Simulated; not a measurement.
The numbers below are computed, except where a source is named.
Species: the mendelevium ion Md+. Configuration: [Rn] 5f13 7p1 (not the ground configuration).

Code: a radial shooting solver on a logarithmic mesh with Libxc functionals. Model: scalar-relativistic Kohn-Sham, SOGGA, spin-polarised, spherical densities, finite nucleus; open shells are filled with parallel spins first (spin-orbit coupling, left out, can overturn this in heavy ions); Fermi nuclear charge, rms radius 5.89 fm (estimated from 0.836 A^(1/3) + 0.57 fm).

Energy parts (hartree):
| part | energy |
|---|---|
| total | -35599.0193 |
| kinetic | 43733.1076 |
| electron-nucleus | -91831.9119 |
| Hartree | 13051.5905 |
| exchange-correlation | -551.8055 |

Orbitals (lengths in bohr, moments of r in powers of bohr; r(90%) holds 90 % of the orbital's charge):
orbital  occ.  eigenvalue (hartree)   <1/r>  r(90%)      <r>       <r^4>
1s up       1             -5371.740   146.7  0.0221  0.01181   1.172e-07
1s down     1             -5371.740   146.7  0.0221  0.01181   1.172e-07
2s up       1             -1042.555   34.65  0.0778  0.04952  0.00001526
2s down     1             -1042.554   34.65  0.0778  0.04952  0.00001526
2p up       3             -834.3020   27.27  0.0779  0.04751  0.00001547
2p down     3             -834.3016   27.27  0.0779  0.04751  0.00001547
3s up       1             -270.9982   12.64   0.189   0.1281   0.0005367
3s down     1             -270.9928   12.64   0.189   0.1281   0.0005367
3p up       3             -214.3888   10.60   0.202   0.1346   0.0006940
3p down     3             -214.3831   10.60   0.202   0.1346   0.0006940
3d up       5             -172.1520   9.712   0.190   0.1231   0.0005441
3d down     5             -172.1474   9.712   0.190   0.1231   0.0005441
4s up       1             -72.78233   5.542   0.393   0.2749     0.01036
4s down     1             -72.77864   5.541   0.393   0.2749     0.01036
4p up       3             -54.36261   4.739   0.433   0.3004     0.01519
4p down     3             -54.35940   4.739   0.433   0.3003     0.01518
4d up       5             -38.27106   4.272   0.457   0.3103     0.01861
4d down     5             -38.26747   4.272   0.457   0.3102     0.01861
4f up       7             -22.09757   3.933   0.459   0.2995     0.01867
4f down     7             -22.09220   3.933   0.459   0.2995     0.01866
5s up       1             -16.99277   2.572   0.783   0.5561      0.1666
5s down     1             -16.97682   2.573   0.783   0.5559      0.1664
5p up       3             -11.06262   2.177   0.897   0.6321      0.2858
5p down     3             -11.04279   2.178   0.897   0.6319      0.2855
5d up       5              -5.52812   1.829    1.06   0.7296      0.5497
5d down     5              -5.50561   1.830    1.06   0.7294      0.5495
6s up       1              -2.60145   1.082    1.75    1.228       4.126
6s down     1              -2.58159   1.081    1.75    1.230       4.147
6p up       3              -1.25819  0.8202    2.29    1.574       11.99
6p down     3              -1.24315  0.8186    2.29    1.576       12.03
5f up       7              -0.52882   1.249    1.74    1.078       4.873
5f down     6              -0.50702   1.247    1.75    1.081       4.920
7p up       1              -0.23212  0.2543    6.86    4.782       952.7

The highest occupied level is 7p up at -6.316 eV. Summed over all electrons, <r^2> = 77.64 bohr^2, which gives a Langevin (diamagnetic) susceptibility term of -61.5 x 10^-6 cm^3/mol.

Cost: the run behind this needed 0.4 s (wall time) on one thread (processor not recorded).
